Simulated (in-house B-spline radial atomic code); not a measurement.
Successive ionisation energies of protactinium; each step leads to the configuration of the next row (after the last: [Kr] 4d10 4f14 5s2 5p4). NIST's values go from ground level to ground level; the uncertainty of those that are theory runs from under 0.1 % in few-electron ions to several per cent in heavy many-electron ones. Computed with an all-electron radial atomic-structure program (B-spline basis): non-relativistic Hartree-Fock, average of the configuration, point nuclei.

This level leaves out relativity, spin-orbit splitting included, which matters for heavy ions.

| ion | configuration | ionisation energy (eV) | tabulated value (eV) | tabulated kind | computed minus tabulated (eV) | highest orbital | largest mean radius (bohr) |
| --- | --- | --- | --- | --- | --- | --- | --- |
| Pa9+ | [Xe] 4f14 5d10 6s2 6p2 | 125.7 | 137 | tabulated theory | -11.3 | 6p | 1.6531 |
| Pa10+ | [Xe] 4f14 5d10 6s2 6p1 | 139.6 | 153 | tabulated theory | -13.4 | 6p | 1.6265 |
| Pa11+ | [Xe] 4f14 5d10 6s2 | ? | ? | tabulated theory | ? | ? | ? |
| Pa12+ | [Xe] 4f14 5d10 6s1 | 184.7 | 203 | tabulated theory | -18.3 | 6s | 1.4878 |
| Pa13+ | [Xe] 4f14 5d10 | ? | ? | tabulated theory | ? | ? | ? |
| Pa14+ | [Xe] 4f14 5d9 | 323.7 | 316 | tabulated theory | 7.7 | 5d | 0.8576 |
| Pa15+ | [Xe] 4f14 5d8 | ? | ? | tabulated theory | ? | ? | ? |
| Pa16+ | [Xe] 4f14 5d7 | 375.9 | 369 | tabulated theory | 6.9 | 5d | 0.83849 |
| Pa17+ | [Xe] 4f14 5d6 | 402.6 | 395 | tabulated theory | 7.6 | 5d | 0.82945 |
| Pa18+ | [Xe] 4f14 5d5 | 429.8 | 423 | tabulated theory | 6.8 | 5d | 0.82072 |
| Pa19+ | [Xe] 4f14 5d4 | 457.4 | 460 | tabulated theory | -2.6 | 5d | 0.81227 |
| Pa20+ | [Xe] 4f14 5d3 | 485.4 | 488 | tabulated theory | -2.6 | 5d | 0.80409 |
| Pa21+ | [Xe] 4f14 5d2 | 513.8 | 518 | tabulated theory | -4.2 | 5d | 0.79615 |
| Pa22+ | [Xe] 4f14 5d1 | 542.7 | 546 | tabulated theory | -3.3 | 5d | 0.78844 |
| Pa23+ | [Xe] 4f14 | 666.0 | 690 | tabulated theory | -24.0 | 5p | 0.74008 |
| Pa24+ | [Kr] 4d10 4f14 5s2 5p5 | 696.6 | 720 | tabulated theory | -23.4 | 5p | 0.7343 |

Fill in the row of Pa11+.

ionisation energy (eV): 168.7; tabulated value (eV): 187; computed minus tabulated (eV): -18.3; highest orbital: 6s; largest mean radius (bohr): 1.5099.

Fill in the row of Pa13+.

ionisation energy (eV): 298.4; tabulated value (eV): 292; computed minus tabulated (eV): 6.4; highest orbital: 5d; largest mean radius (bohr): 0.86813.

Fill in the row of Pa15+.

ionisation energy (eV): 349.6; tabulated value (eV): 342; computed minus tabulated (eV): 7.6; highest orbital: 5d; largest mean radius (bohr): 0.84786.

Where is the largest jump?

From Pa12+ to Pa13+, by a factor of 1.62 (184.7 to 298.36 eV); the highest orbital goes from 6s to 5d.

Time and hardware: 17 timed runs behind this took 0.07 to 0.26 s of wall time each (median 0.11 s), on one thread (processor not recorded).
